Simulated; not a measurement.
Reactions of CH5FO2Si2, SMILES `O=C(O[SiH3])[SiH2]F`.

Gas-phase electronic energies from the program, PBE0-D4/def2-TZVP geometries. CCSD(T)/CBS is the MP2 limit (def2-TZVPP, def2-QZVPP) plus CCSD(T) − MP2 in def2-TZVPP, frozen cores. This one scheme is used for every species, atoms too. DFT in def2-TZVPP. No spin–orbit coupling; open shells (•) take unrestricted orbitals. Spin–orbit coupling would lower the free atoms: a little for C, F, O, Si. Elements past krypton have def2 core potentials. For I outer-core shells are correlated without core-valence functions, so the limit isn't a true one: a few kJ/mol of doubt a bond, and 10 to 20 or more in all where bonds break to atoms. Each species was taken in one conformer, which may not be the lowest.

| reaction | PBE0-D4 (eV) | CCSD(T)/CBS(def2) (eV) |
| --- | --- | --- |
| `O=C(O[SiH3])[SiH2]F` + `O[SiH2]I` → `O[SiH](I)[SiH2]F` + `O=CO[SiH3]` | -0.12 | -0.03 |
| `O=C(O[SiH3])[SiH2]F` + `[AlH2][Cl]` → `F[SiH2][AlH][Cl]` + `O=CO[SiH3]` | -0.14 | -0.04 |
| `O=C(O[SiH3])[SiH2]F` + `[AlH2][NH][SiH3]` → `F[SiH2][AlH][NH][SiH3]` + `O=CO[SiH3]` | -0.16 | -0.06 |
| `O=C(O[SiH3])[SiH2]F` → C• + F• + 5 H• + 2 O• + 2 Si• | 42.65 | 43.20 |

Largest T1 diagnostic: 0.016, for `O=CO[SiH3]`.

Wall times of runs on species here (4 to 12 atoms): PBE0-D4/def2-TZVPP single point (8 runs), 0.5 to 14 s each; PBE0-D4/def2-TZVP vibrational analysis (5 runs), 2.9 s to 1.7 min each. They ran on 2 to 4 threads of various AMD EPYC, Arm Neoverse and Intel Xeon processors. The hosts were shared, so the times are rough. The program was a development build.
